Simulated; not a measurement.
Basis-set extrapolation for CH$_{7}$FOSi$_{2}$, SMILES `O[SiH2]C[SiH2]F` (PBE0-D4/def2-TZVP geometry, frozen core, the Gaussian-basis code of the program). Multiplicity 1, RHF reference.

```json
{"": "HF", "def2-TZVPP": "-794.362006", "def2-QZVPP": "-794.391219"}
{"": "MP2 correlation", "def2-TZVPP": "-0.913737", "def2-QZVPP": "-0.988315"}
{"": "CCSD(T) correlation", "def2-TZVPP": "-0.990144", "def2-QZVPP": "not run"}
```

Energies in hartree. Use E(X) = E(∞) + A·exp(−7.88·√X) for Hartree–Fock and E(X) = E(∞) + B·X^(−2.97) for correlation, with X = 3 and 4, and add CCSD(T) minus MP2 of the smaller set to the MP2 limit.

**Question.** What is the CCSD(T) energy at the basis-set limit?

**Answer.** HF limit: -794.391219 + (-0.029213) × 0.13774 = -794.39524. MP2 limit: -0.988315 + (-0.074578) × 0.74074 = -1.04356. Higher-order term: -0.990144 − (-0.913737) = -0.07641. Total: -795.51521 hartree, 102.3 kcal/mol below CCSD(T)/def2-TZVPP.

Wall times of runs on this molecule (12 atoms): PBE0-D4/def2-TZVPP single point, 3.5 s; CCSD(T)/def2-TZVPP single point, 3.4 min. They ran on 4 threads of Arm Neoverse V1. The hosts were shared, so the times are rough. The program was a development build.
